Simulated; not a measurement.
Reaction (ligand exchange at a B–C bond): `CBC=O` + `OC=[Se]` → `CBOC=[Se]` + `C=O`

Isolated molecules relaxed with PBE0-D4/def2-TZVP; ΔE leaves out vibrations. CCSD(T)/CBS is the MP2 limit (def2-TZVPP, def2-QZVPP) plus CCSD(T) − MP2 in def2-TZVPP, frozen cores. This one scheme is used for every species. Functionals use def2-TZVPP. B3LYP here is the variant with VWN-RPA as its local correlation; programs differ in this. For Se outer-core shells are correlated without core-valence functions, which leaves a few kJ/mol of doubt a bond. Scalar relativity is left out up to krypton. Each species was taken in one conformer, which may not be the lowest.

Task: Is it downhill or uphill in electronic energy at CCSD(T)/CBS, and by how much? (Estimate.)

Result: the program gave: Downhill: ΔE = -31.0 kcal/mol.

Task: What do these levels give: PBE-D4, B3LYP-D4, ωB97M-V, PBE, r2SCAN, B3LYP, HF/def2-TZVPP, MP2/def2-TZVPP, SCS-MP2/def2-TZVPP, CCSD(T)/def2-TZVPP, SCS-MP2/def2-QZVPP, CCSD/CBS(def2)? (An estimate is asked.)

Result: The calculation gave: PBE-D4 -27.3, B3LYP-D4 -30.2, ωB97M-V -30.1, PBE -26.4, r2SCAN -28.4, B3LYP -28.7, HF/def2-TZVPP -31.4, MP2/def2-TZVPP -32.0, SCS-MP2/def2-TZVPP -31.7, CCSD(T)/def2-TZVPP -31.4, SCS-MP2/def2-QZVPP -31.4, CCSD/CBS(def2) -30.8 kcal/mol.

Largest T1 diagnostic among the species: 0.017.

From PBE to PBE0 (25 % exact exchange), in def2-TZVPP and without D4, ΔE moves by −1.5 kcal/mol. The D4 term adds −1.5 kcal/mol with B3LYP and −0.8 kcal/mol with PBE0; it sums over pairs of atoms, weighted by their polarisabilities, and B3LYP, whose exchange is more repulsive, gets the larger term.

Wall times of runs on species here (4 to 10 atoms): PBE-D4/def2-TZVPP single point (4 runs), 0.4 to 5.5 s each on 2 to 4 threads; B97M-V/def2-TZVPP single point (3 runs), 1.1 to 18 s each on 2 threads; PBE0-D4/def2-TZVP relaxation (4 runs), 4.1 s to 2.2 min each on 2 to 4 threads; CCSD(T)/def2-TZVPP single point (4 runs), 1 s to 3.1 min each on 2 to 4 threads. They ran on various AMD EPYC, Arm Neoverse and Intel Xeon processors (where recorded). Some hosts were shared, and the program was a development build.
